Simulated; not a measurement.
Valence configurations of Lr I (all share [Rn]). Method: scalar-relativistic Kohn-Sham, SCAN, spin-unpolarised, spherical densities, finite nucleus; meta-GGA in the generalised Kohn-Sham scheme; Fermi nuclear charge, rms radius 5.95 fm (estimated from 0.836 A^(1/3) + 0.57 fm); computed with a radial shooting solver on a logarithmic mesh with Libxc functionals. Energies are relative to 5f14 7s2 7p1; eigenvalues in eV.

\begin{tabular}{lrrrrr}
valence & E (eV) & e(5f) & e(6d) & e(7p) & e(7s) \\ \hline
5f14 7s2 7p1 & 0.000 & -14.668 & - & -1.878 & -6.713 \\
5f13.5 6d0.5 7s2 7p1 & 6.236 & -17.242 & -3.862 & -1.938 & -7.103 \\
5f14 6d2 7p1 & 7.178 & -13.006 & -2.390 & -1.737 & - \\
5f13 6d1 7s2 7p1 & 13.445 & -19.778 & -4.458 & -1.977 & -7.458 \\
5f14 6d1 7s1 7p1 & 3.614 & -13.703 & -2.702 & -1.803 & -6.307 \\
5f14 6d1 7s2 & -0.879 & -11.706 & -1.338 & - & -5.271 \\
5f13 7s2 7p2 & 16.575 & -23.120 & - & -2.842 & -8.864 \\
5f12.5 6d1.5 7s2 7p1 & 21.626 & -22.304 & -5.036 & -2.002 & -7.783 \\
5f11.5 6d0.5 7s2 7p3 & 52.105 & -34.369 & -10.766 & -3.780 & -11.168 \\
5f14 7p3 & 10.174 & -18.337 & - & -3.134 & - \\
\end{tabular}

NIST lists [Rn] 5f14 7s2 7p1 as the ground configuration; this level of theory puts 5f14 6d1 7s2 lower, by 0.879 eV. The energies are those of spherical spin-averaged densities, not of single terms.

Run times: 10 timed runs behind this took 0.18 to 0.27 s of wall time each (median 0.21 s), on one thread (processor not recorded).
